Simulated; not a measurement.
Reactions of `C[SiH](F)Br`.

Gas-phase electronic energies from the program, PBE0-D4/def2-TZVP geometries. CCSD(T)/CBS adds triple-zeta CCSD(T) − MP2 to the extrapolated MP2 energy (def2 sets, frozen cores). This one scheme is used for every species. Elements past krypton have def2 core potentials. For Ag, Br, Ge outer-core shells are correlated without core-valence functions, which leaves a few kJ/mol of doubt a bond. Scalar relativity is left out up to krypton. Each species was taken in one conformer, which may not be the lowest.

Problem. Order these by ΔE at CCSD(T)/CBS, lowest first. (Best estimate.)
A. `C[SiH](F)Br` + `CC1(Cl)C=C1` → `C[Si](C)(F)Br` + `ClC1C=C1`
B. `C[SiH](F)Br` + `O[Si](O)(Cl)Cl` → `C[SiH](O)Br` + `O[Si](F)(Cl)Cl`
C. `C[SiH](F)Br` + `C[C](F)(F)[GeH3]` → `C[SiH](C)Br` + `F[C](F)(F)[GeH3]`
D. `C[SiH](F)Br` + `[Cl][Ag]` → `C[SiH](Cl)Br` + `[F][Ag]`
E. `C[SiH](F)Br` + CH₃OH → `CO[SiH](C)F` + HBr
F. `C[SiH](F)Br` + `BO[SiH2]F` → `F[SiH2][SiH](F)Br` + `BOC`
G. `C[SiH](F)Br` + `CCCCC=O` → `CC[SiH](C)F` + `O=CCCBr`
H. `C[SiH](F)Br` + `C[SiH2]C[SiH2]O` → `C[SiH2][SiH](C)F` + `O[SiH2]CBr`

Solution. A (-0.43 eV), E (-0.13 eV), B (+0.06 eV), G (+1.27 eV), C (+1.55 eV), D (+1.65 eV), H (+1.89 eV), F (+2.37 eV).

Largest T1 diagnostic: 0.023, for `[F][Ag]`.

Wall times of runs on species here: PBE0-D4/def2-TZVP vibrational analysis (20 runs), 3.5 s to 2.8 min each. They ran on 2 to 4 threads of various AMD EPYC, Arm Neoverse and Intel Xeon processors (where recorded). Some shared hosts; development build.
